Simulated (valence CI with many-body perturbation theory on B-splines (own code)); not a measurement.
**Valence orbitals of Es LXXXIV**

Calculated by valence CI with perturbative core correlation (CI+MBPT): six valence electrons over a frozen Dirac-Fock core [Ne], radial functions for each j: 9 s, 9 p, 8 d, 6 f, 3 g, 1 h, with the one-electron correlation potential Σ1, the two-electron term Σ2, the three-electron term Σ3, Breit, model QED; selected CI, second order for the rest, scaled by the run's own slope (own B-spline code, finite nucleus).

No measured spectrum was set against this ion. As an estimate, large intervals hold to a few tenths of a per cent, small ones and those within an open d or f shell to about a per cent. Among the levels kept, up to 1400 cm⁻¹ of a level comes from second order outside the variational space, and about a tenth of that is noise between levels of different J, which matters for small intervals.

These are the spectroscopic orbitals of the CI (the correlating ones are not listed), shaped by the core and the other valence electrons. h is the expectation value of the core's Dirac-Fock operator, without the valence repulsion; Σ1 is computed up to l = 3 at one energy for each symmetry, that of its lowest orbital but kept below the first core excitation, so for empty shells it is not the orbital's own correlation shift; Breit and QED include the response of the core, and the two lowest orbitals of each symmetry also the frequency dependence of Breit exchange, which makes a step in that column.

```csv
Orbital,h (hartree),Σ1 (cm⁻¹),Breit (cm⁻¹),QED (cm⁻¹),⟨r⟩ (bohr)
3s1/2,-539.8,-8858,143861,127653,0.1242
4s1/2,-289.97,-2938,54017,50115,0.2346
5s1/2,-180.14,-1340,25259,24256,0.3813
6s1/2,-122.55,-728,13977,13544,0.5634
3p1/2,-530.21,-12024,242410,24351,0.1153
4p1/2,-286.03,-3972,91490,9497,0.2271
5p1/2,-178.18,-1823,42530,4620,0.3751
6p1/2,-121.44,-994,23598,2588,0.5584
3p3/2,-471.93,-8207,104795,26697,0.1319
4p3/2,-262.23,-2962,41481,10868,0.2495
5p3/2,-166.28,-1412,24035,5421,0.4032
6p3/2,-114.68,-787,13609,3088,0.5923
3d3/2,-461.85,-11100,97914,-1354,0.1116
4d3/2,-258.34,-3231,36352,-94.2,0.2313
5d3/2,-164.37,-1458,17466,42.1,0.3865
3d5/2,-449.83,-8449,46019,4160,0.1164
4d5/2,-253.17,-2432,16567,2088,0.2371
5d5/2,-161.71,-1099,8314,1131,0.3936
4f5/2,-251.2,-2435,3475,-683,0.2055
5f5/2,-160.72,-1200,2398,-344,0.3632
4f7/2,-248.94,-2170,1234,469,0.2085
5f7/2,-159.56,-1058,838,245,0.3667
5g7/2,-159.32,,75.3,-187,0.3221
5g9/2,-158.64,,21.3,145,0.3242
```

Among the shells of the start configuration 3s2 3p4, Σ1 is largest in size for 3p1/2, where it is 0.010 % of h.

Lowest root of each symmetry, sizes in configuration state functions:

| J | Parity | Roots | Reference | Variational | Second order | Change by selected CI (cm⁻¹) | Change by second order (cm⁻¹) |
| --- | --- | --- | --- | --- | --- | --- | --- |
| 0 | even | 5 | 18 | 43610 | 272299 | -48646 | -6 |
| 1 | even | 7 | 32 | 58805 | 630412 | -72985 | -475 |
| 2 | even | 10 | 47 | 59986 | 1304489 | -40211 | -359 |
| 3 | even | 5 | 35 | 54285 | 1063918 | -67894 | -1011 |
| 4 | even | 5 | 26 | 59998 | 1407144 | -72866 | -843 |
| 0 | odd | 4 | 31 | 46485 | 190441 | -48661 | -9 |
| 1 | odd | 9 | 81 | 58425 | 813234 | -48135 | -377 |
| 2 | odd | 10 | 102 | 55027 | 1199532 | -47145 | -982 |
| 3 | odd | 8 | 95 | 54336 | 1058952 | -48853 | -836 |
| 4 | odd | 5 | 68 | 55973 | 1006004 | -47187 | -599 |
| 5 | odd | 2 | 38 | 51301 | 816003 | -40937 | -540 |

Timing: the calculation behind this took 12 min of wall time on one thread of Intel Xeon at 2.3 GHz. The host was shared with other jobs.
